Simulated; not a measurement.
`C[SiH2][SiH](C)F` + `C[SeH]` → `C[SiH2][Se]C` + `C[SiH2]F` at 600 K and 1 bar (cleavage of the Si–Si bond).

Computed with an electronic-structure code on PBE0-D4/def2-TZVP structures; ΔE is electronic, products minus reactants. CCSD(T)/CBS adds triple-zeta CCSD(T) − MP2 to the extrapolated MP2 energy (def2 sets, frozen cores). For Se outer-core shells are correlated without core-valence functions, which leaves a few kJ/mol of doubt a bond. Scalar relativity is left out up to krypton. Each species was taken in one conformer, which may not be the lowest.

```csv
species,CCSD(T)/CBS energy (Eh),H − E (kJ/mol),S (J/(mol·K))
`C[SiH2][SiH](C)F`,-759.55623,348.1,509.7
`C[SeH]`,-2441.15625,149.5,312.9
`C[SiH2][Se]C`,-2770.73796,307.1,463.3
`C[SiH2]F`,-430.00374,191.3,351.0
```

H − E and S are ideal-gas, rigid-rotor, harmonic terms from PBE0-D4/def2-TZVP, for one conformer and one mirror image of each species. 1 Eh = 2625.50 kJ/mol, R = 8.31446 J/(mol·K).

Task: By hand: ΔE, ΔH, ΔS and ΔG.

Result: ΔE = (-2770.73796) + (-430.00374) − (-759.55623) − (-2441.15625) = -0.02922 Eh = -76.7 kJ/mol. Δ(H − E) = 307.1 + 191.3 − 348.1 − 149.5 = 0.8, so ΔH = -75.9 kJ/mol. ΔS = 463.3 + 351.0 − 509.7 − 312.9 = -8.3 J/(mol·K). ΔG = -75.9 − 600 × (-8.3)/1000 = -70.9 kJ/mol.

Task: By hand: the equilibrium constant, and the temperature at which ΔG would vanish if ΔH and ΔS stayed fixed.

Result: log₁₀ K = −ΔG/(RT ln 10) = 6.2. ΔG = 0 at ΔH/ΔS = 9145 K, far beyond where these terms or the molecules hold.

The number of gas molecules stays the same, so ΔS is small and ΔH decides. A doubt of 5 kJ/mol in ΔE shifts log₁₀ K by 0.4 here. Other conformers and mirror images would add mixing entropy, several J/(mol·K) or more a flexible species. Modes under 60 cm⁻¹, often nearly free rotors, make the harmonic entropy too high. These are equilibria of isolated gas molecules and say nothing of rates. Largest T1 diagnostic: 0.011 (customary marks: 0.02 for closed shells, 0.045 for open ones).

Wall times of runs on species here (6 to 14 atoms): PBE0-D4/def2-TZVP relaxation (4 runs), 9.5 to 18 s each; PBE0-D4/def2-TZVP vibrational analysis (4 runs), 43 s to 2.3 min each. They ran on 2 to 4 threads of AMD EPYC 7R13 or AMD EPYC 9R45 (where recorded). Some hosts were shared with other jobs. The program was a development build.
